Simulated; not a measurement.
Reactions of `N#CS[SiH3]`.

Calculated with an electronic-structure code (gas phase, PBE0-D4/def2-TZVP geometries, no zero-point term in ΔE). CBS: MP2 limit from def2 TZ/QZ plus the TZ coupled-cluster correction, frozen cores. This one scheme is used for every species, atoms too. For atomizations the MP2-based limit and the directly extrapolated one differ by several kJ/mol either way, and by 10 to 25 for some Ge, Se and Sn compounds, so smaller differences from it don't rank the levels. No spin–orbit coupling; open shells (•) take unrestricted orbitals. Spin–orbit coupling would lower the free atoms: a little for C, S, Si. For Se outer-core shells are correlated without core-valence functions, so the limit isn't a true one: a few kJ/mol of doubt a bond, and 10 to 20 or more in all where bonds break to atoms. Scalar relativity is left out up to krypton. Each species was taken in one conformer, which may not be the lowest. Close contacts that the SMILES don't draw, and that count in the energies: O···B 1.68 Å in `BCO`.

**Question.** Order these by ΔE at CCSD(T)/CBS, lowest first. (Estimate.)
A. `N#CS[SiH3]` + `O[SiH3]` → `N#CO[SiH3]` + `[SiH3]S`
B. `N#CS[SiH3]` + `BCO` → `BCOC#N` + `[SiH3]S`
C. `N#CS[SiH3]` + `C/N=C/[SeH]` → `C[SiH2]SC#N` + `N=C[SeH]`
D. `N#CS[SiH3]` → `N=C1[SiH2]S1`
E. `N#CS[SiH3]` → C• + 3 H• + N• + S• + Si•
F. `N#CS[SiH3]` → `SC1=N[SiH2]1`

**Answer.** C (-16.8 kcal/mol), B (+8.7 kcal/mol), A (+11.6 kcal/mol), D (+14.2 kcal/mol), F (+28.4 kcal/mol), E (+595.7 kcal/mol).

Largest T1 diagnostic: 0.017, for `N=C1[SiH2]S1`.

Wall-clock times of runs on species here (6 to 10 atoms): PBE0-D4/def2-TZVP relaxation (11 runs), 6 to 25 s each on 2 to 4 threads; PBE0-D4/def2-TZVP vibrational analysis (9 runs), 22 s to 1.9 min each on 2 threads. They ran on various Arm Neoverse and Intel Xeon processors (where recorded). Some hosts were shared with other jobs. The program was a development build.
